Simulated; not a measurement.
```yaml
crystal:
  periodic: [true, true, true]
  atoms:
    - {symbol: C, position_ang: [-1.565785, -0.826695, -1.068506]}
    - {symbol: Si, position_ang: [-0.070270, -1.271728, -0.105464]}
    - {symbol: Al, position_ang: [0.241100, -0.082179, 2.111363]}
    - {symbol: S, position_ang: [1.343245, 1.879321, 1.922431]}
    - {symbol: Al, position_ang: [1.543257, 2.232437, -0.025600]}
    - {symbol: H, position_ang: [-2.582670, -0.941147, -0.470416]}
    - {symbol: H, position_ang: [-1.509239, 0.196078, -1.531180]}
    - {symbol: H, position_ang: [-1.754920, -1.583724, -1.885491]}
    - {symbol: H, position_ang: [1.128451, -1.378383, -0.903063]}
    - {symbol: H, position_ang: [-0.271465, -2.724257, 0.447770]}
    - {symbol: H, position_ang: [-0.168780, -0.280150, 3.479268]}
    - {symbol: H, position_ang: [0.668647, 1.429701, -1.199134]}
    - {symbol: H, position_ang: [2.573165, 3.478698, -0.673272]}
basis:
  gaussian: {orbitals: aug-cc-pVDZ, final_grid: {core_spheres: 8, valence_spheres: 7, degree: 23}, nuclear_model: gaussian}
hamiltonian: {xc: {name: rPW86-PBE}, dispersion: d3bj}
output: {forces: true}
```

```sh
$ dft run in.yaml --threads 4 --pin off --events-out ev --progress --plain --max-ram 10444MiB
```

It prints (some lines left out):

```
Error: YAML parse error: error: line 2 column 3: crystal: missing field `lattice` (a structure is typed as `lattice` and `atoms`, a molecule's as `atoms` in Å alone, or read from a run's directory, `checkpoint`)
 --> <input>:2:3
1 | crystal:
2 |   periodic: [true, true, true]
3 |   atoms:
4 |     - {symbol: C, position_ang: [-1.565785, -0.826695, -1.068506]}
```

Task: What is wrong with this run?

Result: The molecule is marked periodic without a cell. The program refused the input.
